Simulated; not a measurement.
A nudged elastic band was laid between two geometries of AlFH$_{4}$NOP (9 atoms, charge 0, multiplicity 1).

These are results of RKS PBE-D4/def2-SVP, not measurements.

| Property | Result |
| --- | --- |
| movable images | 7 |
| climbing image | yes |
| spring | 5.0 eV/Å² |
| optimiser | quadratic models (default) |
| start path | through a guess of the saddle point |
| force threshold | 0.03 eV/Å |
| iteration limit | 60 |
| end points | relaxed |

Initial state:

```xyz
9
Properties=species:S:1:pos:R:3
N 1.435 0.984 -0.205
Al 0.889 -0.624 0.303
F 1.973 -1.720 0.977
P -1.341 -1.215 -0.140
O -1.810 0.416 -0.437
H 0.768 1.672 -0.562
H 2.368 1.390 -0.117
H -1.673 -1.326 1.270
H -2.520 0.378 -1.105
```

Final state:

```xyz
9
Properties=species:S:1:pos:R:3
N 1.386 0.957 -0.047
Al 1.066 -0.786 0.189
F 2.424 -1.759 0.446
P -1.006 -1.743 0.171
O -1.867 0.100 -0.155
H 0.677 1.669 -0.229
H 2.316 1.381 -0.028
H -2.497 0.183 0.590
H -2.413 -0.047 -0.954
```

Question: What changes between the two ends?

Answer: Bonds broken: P4–H8. Bonds formed: O5–H8.

Question: Give the energies along the band, and the barrier.

Answer: It converged. The highest image is number 5 of 0 to 8, 48.2 kcal/mol above the first end and 6.8 kcal/mol above the last; the last end lies 41.3 kcal/mol above the first. A vibrational analysis at the climbing image gives one clearly imaginary mode, 1165i cm⁻¹: a first-order saddle point. The orbitals stay closed-shell, which can raise the energy where a bond breaks towards radicals; this wasn't checked here.

```tsv
image	path coordinate (Å)	energy (kcal/mol)	P4–H8 (Å)	O5–H8 (Å)
0	0.00	0.0	1.45	2.44
1	0.38	0.2	1.46	2.45
2	0.77	1.3	1.46	2.41
3	1.15	10.2	1.43	2.08
4	1.54	33.4	1.45	1.66
5	1.92	48.2	1.63	1.23
6	2.41	42.9	2.17	0.99
7	2.89	41.5	2.45	0.98
8	3.38	41.3	2.47	0.98
```

Question: What is the geometry of the highest image?

Answer: 
```xyz
9
Properties=species:S:1:pos:R:3:forces:R:3
N 1.375 0.957 -0.102 0.01 0.00 0.01
Al 0.977 -0.736 0.256 0.01 0.00 -0.01
F 2.185 -1.747 0.855 0.00 0.00 0.00
P -1.136 -1.613 -0.085 -0.01 0.00 0.01
O -1.806 0.281 -0.400 0.00 0.02 -0.02
H 0.695 1.633 -0.456 -0.01 -0.01 0.00
H 2.296 1.387 0.000 0.00 0.01 0.00
H -1.792 -0.320 0.668 -0.01 -0.01 0.01
H -2.706 0.112 -0.753 0.01 -0.01 0.01
```

Question: What are the harmonic wavenumbers there?

Answer: 1165i, 59, 91, 175, 190, 202, 303, 333, 367, 413, 470, 616, 773, 831, 887, 1117, 1458, 1844, 3508, 3605, 3643 cm⁻¹.

The run took 3.4 min on 2 threads of Intel(R) Xeon(R) Platinum 8488C (Sapphire Rapids), with other jobs on the host, peak memory 0.16 GiB.
